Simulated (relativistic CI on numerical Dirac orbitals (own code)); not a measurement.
What each ingredient does to the levels of At

Base calculation: Dirac-Coulomb-Breit CI, KLI orbitals optimised for each configuration, model QED, valence Slater integrals scaled by 0.85, P86 correlation energy added to each configuration.

CI space (outside the closed core [Xe] 4f14 5d10): 6s2 6p5, 6s2 6p4 6d, 6s2 6p4 7s, 6s2 6p4 8s, 6s2 6p4 7p, 6s 6p6, 6s2 6p4 8p, 6s2 6p4 7d, 6s2 6p4 5f, 6s2 6p4 9s, 6s2 6p4 9p, 6s2 6p4 8d, 6s2 6p4 6f, 6s2 6p4 5g, 6s2 6p4 9d, 6s2 6p3 6d2, 6s2 6p2 6d3, 6s2 6p2 6d2 7s, 6s2 6p2 6d2 8s, 6s2 6p2 6d2 7p, 6s2 6p2 6d2 8p. Double excitations out of closed p, d and f shells are left out; levels of such configurations are missing from the list, as are those of other unlisted configurations, and high levels can miss mixing partners. These lack a partner that the ground configuration has and come out too high: 6s2 6p4 7d, 6s2 6p4 5f, 6s2 6p4 9s, 6s2 6p4 9p, 6s2 6p4 8d.

The lowest level and the first level of each name with at least 55 % of one term (blank where a level has no safe partner in the second run):

| Level | Base (cm⁻¹) | Shift (cm⁻¹) |
| --- | --- | --- |
| 6s2 6p5 2P°_3/2 | 0.0 | 0.0 |
| 6s2 6p5 2P°_1/2 | 24045.1 | -619.9 |
| 6s2 6p4 7s 4P_5/2 | 44968.7 | +504.2 |
| 6s2 6p4 7s 2P_3/2 | 47000.8 | +607.2 |
| 6s2 6p4 7p 2D°_5/2 | 56422.9 | +1611.0 |
| 6s2 6p4 7p 4D°_7/2 | 56501.9 | +1598.6 |
| 6s2 6p4 6d 4D_7/2 | 59044.2 | +581.2 |
| 6s2 6p4 6d 2P_1/2 | 59590.3 | +521.7 |
| 6s2 6p4 6d 4F_9/2 | 59611.5 | +652.8 |
| 6s2 6p4 6d 2F_7/2 | 60567.5 | +643.2 |
| 6s2 6p4 8s 4P_5/2 | 62186.5 | +1816.8 |
| 6s2 6p4 8p 2D°_5/2 | 65808.0 | +2168.8 |
| 6s2 6p4 8p 4D°_7/2 | 65829.2 | +2169.2 |
| 6s2 6p4 7d 4F_9/2 | 67842.5 | +565.2 |

For a near-neutral ion this model can misplace configurations by up to about 10,000 cm⁻¹ (more where the count of f electrons changes) and terms by 10 to 25 % of their spread. Rates follow the energies as ν³ (E1, M1) or ν⁵ (E2), so they and the lifetimes can be off by large factors. The fine structure of a lone outer electron comes out too small, for d and f at times inverted, and misplaced configurations move strength between like terms.

(1) One thing was changed in a second run, which moved the levels as shown. Which?
A. Slater integrals left unscaled
B. one mean potential for all configurations
C. non-relativistic limit
D. Breit term removed
E. no correlation estimate
F. QED terms removed
G. configuration mixing switched off

## Answers

(1) B. One mean potential for all configurations. One potential for all configurations removes the relaxation of the orbitals, which moves whole configurations and changes the integrals a little.

LS names give the leading component of a level, which can be under half, so a name can repeat, a term be missing and a line seem to break the LS rules.

Of two timed runs behind this, the shorter took 1.6 s of wall time and the longer 4.6 s, on one thread of Intel Xeon Platinum 8375C (Ice Lake). The hosts were shared with other jobs.
